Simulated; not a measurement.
Results of a calculation; reference values are marked as such.
Species: Sc+. Configuration: [Ar] 3d1 4s0.75 4p0.25 (fractional occupations, a model configuration). Code: a radial shooting solver on a logarithmic mesh with Libxc functionals. Model: scalar-relativistic Kohn-Sham, BLYP, spin-unpolarised, spherical densities, finite nucleus; Fermi nuclear charge, rms radius 3.5459 fm.

Radial electron density D(r) = 4 pi r^2 rho(r):

| r (bohr) | D(r) (e/bohr) |
|---|---|
| 0.004164 | 1.206 |
| 0.005466 | 1.955 |
| 0.007175 | 3.115 |
| 0.009417 | 4.853 |
| 0.01246 | 7.429 |
| 0.01636 | 10.80 |
| 0.02147 | 14.94 |
| 0.0284 | 19.49 |
| 0.03728 | 23.17 |
| 0.04894 | 24.83 |
| 0.06423 | 23.69 |
| 0.08499 | 20.50 |
| 0.1116 | 18.35 |
| 0.1464 | 19.98 |
| 0.1937 | 24.52 |
| 0.2543 | 26.13 |
| 0.3338 | 20.78 |
| 0.4381 | 11.88 |
| 0.5797 | 7.068 |
| 0.7609 | 8.077 |
| 0.9988 | 8.847 |
| 1.322 | 6.112 |
| 1.735 | 2.752 |
| 2.277 | 1.037 |
| 2.989 | 0.5340 |
| 3.954 | 0.2987 |
| 5.19 | 0.1131 |
| 6.813 | 0.02340 |
| 9.014 | 0.002182 |

D(r) has 3 maxima, at r = 0.0501, 0.239, 0.929 bohr, and minima at 0.115, 0.613 bohr, inside which lie 2.14, 10.40 electrons.

Timing: the calculation behind this took 0.11 s of wall time on one thread (processor not recorded).
